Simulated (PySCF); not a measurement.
Someone meant to run CCSD/STO-3G in PySCF on H2BO3, charge -1, singlet, geometry from GFN2-xTB (a state made from the parent by changing its charge) (in this run its highest filled SCF level lies above zero, so its values depend strongly on the basis, on diffuse functions most of all).

Input for PySCF:
```python
from pyscf import gto, scf, cc

mol = gto.M(
    atom='''
O     1.38853713   -0.51590583    0.01051031
B     0.20908749   -0.07768568    0.00158265
O    -1.00172711   -0.92452147   -0.01805196
O    -0.15521681    1.35437970    0.00929466
H    -1.79094674   -0.38149600   -0.00178848
H    -1.10723642    1.45830523   -0.02014885
''',
    basis='sto-3g',
    charge=-1,
    verbose=4,
)

mf = scf.RHF(mol)
mf.kernel()

mycc = cc.CCSD(mf, frozen=8)
mycc.kernel()
print('E(CCSD) = %.10f' % mycc.e_tot)
```

It wrote (shortened):

```
PySCF version 2.14.0

[INPUT] verbose = 4
[INPUT] num. atoms = 6
[INPUT] num. electrons = 32
[INPUT] charge = -1
[INPUT] spin (= nelec alpha-beta = 2S) = 0
[INPUT] symmetry False subgroup None
[INPUT] Mole.unit = angstrom
[INPUT] Symbol           X                Y                Z      unit          X                Y                Z       unit  Magmom
[INPUT]  1 O      1.388537130000  -0.515905830000   0.010510310000 AA    2.623954889490  -0.974920724766   0.019861607384 Bohr   0.0
[INPUT]  2 B      0.209087490000  -0.077685680000   0.001582650000 AA    0.395118092173  -0.146804659001   0.002990775051 Bohr   0.0
[INPUT]  3 O     -1.001727110000  -0.924521470000  -0.018051960000 AA   -1.892989889452  -1.747092374580  -0.034113260412 Bohr   0.0
[INPUT]  4 O     -0.155216810000   1.354379700000   0.009294660000 AA   -0.293317260829   2.559406701671   0.017564361821 Bohr   0.0
[INPUT]  5 H     -1.790946740000  -0.381496000000  -0.001788480000 AA   -3.384398842283  -0.720922957617  -0.003379737379 Bohr   0.0
[INPUT]  6 H     -1.107236420000   1.458305230000  -0.020148850000 AA   -2.092373588944   2.755797490721  -0.038075808225 Bohr   0.0

nuclear repulsion = 105.264811981031
number of shells = 14
number of NR pGTOs = 66
number of NR cGTOs = 22
basis = sto-3g
ecp = {}

******** <class 'pyscf.scf.hf.RHF'> ********
method = RHF
initial guess = minao
damping factor = 0
level_shift factor = 0
DIIS = <class 'pyscf.scf.diis.CDIIS'>
diis_start_cycle = 1
diis_space = 8
diis_damp = 0
SCF conv_tol = 1e-09
SCF conv_tol_grad = None
SCF max_cycles = 50
direct_scf = True
direct_scf_tol = 1e-13
Set gradient conv threshold to 3.16228e-05
Initial guess from minao.
init E= -247.436430206967
  HOMO = -0.40627210476813  LUMO = 0.259324858195904  gap/eV = 18.11182
cycle= 1 E= -246.771366025571  delta_E= 0.665  |g|= 0.768  |ddm|= 3.14
  HOMO = 0.21949328463537  LUMO = 0.763289769357828  gap/eV = 14.79746
cycle= 2 E= -246.971471751745  delta_E= -0.2  |g|= 0.333  |ddm|= 1.41
  HOMO = 0.042942871375917  LUMO = 0.758899031969164  gap/eV = 19.48216
cycle= 3 E= -247.002043626164  delta_E= -0.0306  |g|= 0.0601  |ddm|= 0.453
  HOMO = 0.0419461686401033  LUMO = 0.750859414254365  gap/eV = 19.29051
cycle= 4 E= -247.003790426889  delta_E= -0.00175  |g|= 0.0181  |ddm|= 0.103
  HOMO = 0.0309055909610119  LUMO = 0.746465839812322  gap/eV = 19.47139
cycle= 5 E= -247.003999427563  delta_E= -0.000209  |g|= 0.00635  |ddm|= 0.0399
  HOMO = 0.030764440351587  LUMO = 0.747336467464443  gap/eV = 19.49892
cycle= 6 E= -247.004039219973  delta_E= -3.98e-05  |g|= 0.00129  |ddm|= 0.0232
  HOMO = 0.0304304933572237  LUMO = 0.747442488966822  gap/eV = 19.51089
cycle= 7 E= -247.004040519757  delta_E= -1.3e-06  |g|= 0.000124  |ddm|= 0.00472
  HOMO = 0.0304632804741063  LUMO = 0.747380503790915  gap/eV = 19.50831
cycle= 8 E= -247.004040528346  delta_E= -8.59e-09  |g|= 3.03e-05  |ddm|= 0.000297
  HOMO = 0.0304529827637945  LUMO = 0.747390562415412  gap/eV = 19.50887
cycle= 9 E= -247.004040528994  delta_E= -6.47e-10  |g|= 3.13e-06  |ddm|= 0.000106
  HOMO = 0.0304541349169949  LUMO = 0.747389297543829  gap/eV = 19.50880
Extra cycle  E= -247.004040529  delta_E= -5.8e-12  |g|= 1.19e-06  |ddm|= 5.9e-06
converged SCF energy = -247.004040529

******** <class 'pyscf.cc.ccsd.CCSD'> ********
CC2 = 0
CCSD nocc = 8, nmo = 14
frozen orbitals 8
max_cycle = 50
direct = 0
conv_tol = 1e-07
conv_tol_normt = 1e-05
diis_space = 6
diis_start_cycle = 0
diis_start_energy_diff = 1e+09
Init t2, MP2 energy = -247.096731991509  E_corr(MP2) -0.0926914625091679
Init E_corr(CCSD) = -0.0926914625097548
cycle = 1  E_corr(CCSD) = -0.0979382360872002  dE = -0.00524677358  norm(t1,t2) = 0.0577073
cycle = 2  E_corr(CCSD) = -0.104072749981333  dE = -0.00613451389  norm(t1,t2) = 0.0169294
cycle = 3  E_corr(CCSD) = -0.104683355244757  dE = -0.000610605263  norm(t1,t2) = 0.0073879
cycle = 4  E_corr(CCSD) = -0.105626919036844  dE = -0.000943563792  norm(t1,t2) = 0.00290534
cycle = 5  E_corr(CCSD) = -0.105639438695492  dE = -1.25196586e-05  norm(t1,t2) = 0.0004988
cycle = 6  E_corr(CCSD) = -0.105631048614784  dE = 8.39008071e-06  norm(t1,t2) = 0.000168529
cycle = 7  E_corr(CCSD) = -0.105630123999673  dE = 9.24615111e-07  norm(t1,t2) = 5.81172e-05
cycle = 8  E_corr(CCSD) = -0.105630155301863  dE = -3.13021899e-08  norm(t1,t2) = 1.552e-05
cycle = 9  E_corr(CCSD) = -0.105630104331651  dE = 5.09702117e-08  norm(t1,t2) = 4.93558e-06
CCSD converged
E(CCSD) = -247.1096706333312  E_corr = -0.105630104331651
E(CCSD) = -247.1096706333
```

### Question
Find the mistake and give the fix.

### Answer
frozen counts orbitals, not electrons: 8 is the number of core electrons (the 1s pairs of B and the three O), so frozen=8 freezes valence orbitals too. The run ends without an error, but with the wrong result: -247.10967 Eh against -247.18714 Eh for the correct input (48.61 kcal/mol). Mend: give the number of core orbitals, or none as in the mended run.
```diff
-mycc = cc.CCSD(mf, frozen=8)
+mycc = cc.CCSD(mf)
 mycc.kernel()
```
